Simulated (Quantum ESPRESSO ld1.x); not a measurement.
All-electron atom: Am12+ in [Hg] 5f1 6p2. Calculated with ld1.x of Quantum ESPRESSO 7.5: scalar-relativistic Kohn-Sham, LDA (Slater exchange, VWN5 correlation), spin-polarised, spherical densities, point nucleus; open shells are filled with parallel spins first.

Unscreened Slater integrals over Kohn-Sham orbitals (cm^-1). They are taken over the spin-up orbitals. Empty in this configuration: 6d, 7s.

| integral | value |
|---|---|
| F0(7s,7s) | 94303 |
| F0(7s,6d) | 104070 |
| G2(7s,6d) | 26112 |
| F0(7s,6p) | 108540 |
| G1(7s,6p) | 13044 |
| F0(7s,5f) | 116210 |
| G3(7s,5f) | 9285.1 |
| F0(6d,6d) | 121940 |
| F2(6d,6d) | 66501 |
| F4(6d,6d) | 46373 |
| F0(6d,6p) | 130490 |
| F2(6d,6p) | 68958 |
| G1(6d,6p) | 80125 |
| G3(6d,6p) | 51804 |
| F0(6d,5f) | 143030 |
| F2(6d,5f) | 56590 |
| F4(6d,5f) | 32094 |
| G1(6d,5f) | 22472 |
| G3(6d,5f) | 21083 |
| G5(6d,5f) | 17429 |
| F0(6p,6p) | 142500 |
| F2(6p,6p) | 78638 |
| F0(6p,5f) | 160730 |
| F2(6p,5f) | 72664 |
| G2(6p,5f) | 39096 |
| G4(6p,5f) | 31379 |
| F0(5f,5f) | 200160 |
| F2(5f,5f) | 104200 |
| F4(5f,5f) | 69928 |
| F6(5f,5f) | 52077 |

Derived for the open shells (J is the average intra-shell exchange parameter used in DFT+U). 5f: F4/F2 = 0.671, F6/F2 = 0.500, J = (286 F2 + 195 F4 + 250 F6)/6435 = 8773 cm^-1. 6p: J = F2/5 = 15730 cm^-1.

The calculation behind this needed 1.1 s of wall time on one thread (processor not recorded).
